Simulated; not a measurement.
Program: an electronic-structure code.

Input file:

```yaml
accuracy: low
crystal:
  lattice:
    - [0.0, 5.66, 5.66]
    - [5.66, 0.0, 5.66]
    - [5.66, 5.66, 0.0]
  atoms:
    - { symbol: Ge, position: [0.03751635, -0.01621021, -0.01295305] }
    - { symbol: Ge, position: [0.13273836, 0.16321832, 0.0839143] }
    - { symbol: Ge, position: [0.00357447, 0.05446589, 0.46477014] }
    - { symbol: Ge, position: [0.15174176, 0.13169086, 0.61360082] }
    - { symbol: Ge, position: [0.10152367, 0.55218899, -0.0527925] }
    - { symbol: Ge, position: [0.21299467, 0.61492155, 0.14500398] }
    - { symbol: Ge, position: [0.04244941, 0.49049017, 0.50094345] }
    - { symbol: Ge, position: [0.18299617, 0.65651641, 0.57919944] }
    - { symbol: Ge, position: [0.51159927, -0.10192526, 0.06496563] }
    - { symbol: Ge, position: [0.67279758, 0.0784261, 0.08967891] }
    - { symbol: Ge, position: [0.55549014, -0.01579301, 0.49755939] }
    - { symbol: Ge, position: [0.66878507, 0.08181412, 0.64153176] }
    - { symbol: Ge, position: [0.58233758, 0.45909173, 0.00819074] }
    - { symbol: Ge, position: [0.76776523, 0.5020725, 0.15488258] }
    - { symbol: Ge, position: [0.56415141, 0.47594004, 0.52884709] }
    - { symbol: Ge, position: [0.67914008, 0.59773746, 0.64638048] }
    - { symbol: Cu, position: [0.41694507, 0.25463277, 0.87937304] }
basis:
  ecutwfc: 500.0
kpoints:
  mp_grid: { grid: [2, 2, 2] }
hamiltonian:
  xc: r2scan
  pseudopotentials: { kind: paw, paw: { folder: soft_1 } }
scf:
  occupations: { method: fermi_dirac, width: 0.15 }
  lower_state_search: "off"
  max_iter: 65
md:
  timestep: 3
  n_steps: 25
  ensemble: nvt_nose_hoover
  temperature: 30000.0
  initial_velocities: maxwell_boltzmann
  seed: 223162
  nose_hoover: { tau: 50.0, chain_length: 1 }
```

Run as:

```bash
$ dft run input.yaml --threads 4 --pin off --max-ram 10240MiB --backend cpu --events-out ev --progress --plain --runs-dir out
```

Task: What happens when this is run, and what is wrong with the input?

Result: The starting temperature is far beyond what bonds survive. The program accepted the input, but its numbers aren't properties of this system. The run was cut off at its time limit.

```
md step     0: t =     0.00 fs  T = 30000.0 K  F+E_penalty+E_count = -75472.29244802 eV  E_kin = 62.044799 eV  conserved = -75410.24764853 eV  (15 SCF iters)
md step     1: t =     3.00 fs  T = 29406.7 K  F+E_penalty+E_count = -75471.10840003 eV  E_kin = 60.817799 eV  conserved = -75410.29168418 eV  (10 SCF iters)
md step     2: t =     6.00 fs  T = 27737.1 K  F+E_penalty+E_count = -75467.67692821 eV  E_kin = 57.364848 eV  conserved = -75410.32439246 eV  (9 SCF iters)
md step     3: t =     9.00 fs  T = 25021.1 K  F+E_penalty+E_count = -75461.93280289 eV  E_kin = 51.747722 eV  conserved = -75410.23863313 eV  (10 SCF iters)
md step     4: t =    12.00 fs  T = 22163.1 K  F+E_penalty+E_count = -75455.67484188 eV  E_kin = 45.836774 eV  conserved = -75409.98642162 eV  (10 SCF iters)
md step     5: t =    15.00 fs  T = 20638.1 K  F+E_penalty+E_count = -75452.37085737 eV  E_kin = 42.682805 eV  conserved = -75410.00408308 eV  (10 SCF iters)
md step     6: t =    18.00 fs  T = 20400.8 K  F+E_penalty+E_count = -75451.87344655 eV  E_kin = 42.192215 eV  conserved = -75410.25237100 eV  (8 SCF iters)
md step     7: t =    21.00 fs  T = 20103.0 K  F+E_penalty+E_count = -75450.93559893 eV  E_kin = 41.576195 eV  conserved = -75410.27884353 eV  (8 SCF iters)
md step     8: t =    24.00 fs  T = 19370.3 K  F+E_penalty+E_count = -75448.84625359 eV  E_kin = 40.060850 eV  conserved = -75410.14147494 eV  (9 SCF iters)
md step     9: t =    27.00 fs  T = 19016.5 K  F+E_penalty+E_count = -75447.45029772 eV  E_kin = 39.329108 eV  conserved = -75410.00287789 eV  (10 SCF iters)
Error: SIGTERM received: cancelled by the caller after 9 completed SCF iterations
```

The r2SCAN dynamics run behind this (17 atoms in its input) was stopped at its time limit after 4 min of wall time on 4 threads of Arm Neoverse V1, with a peak memory of 2.3 GiB. The host was shared with other jobs. The program was a development build.
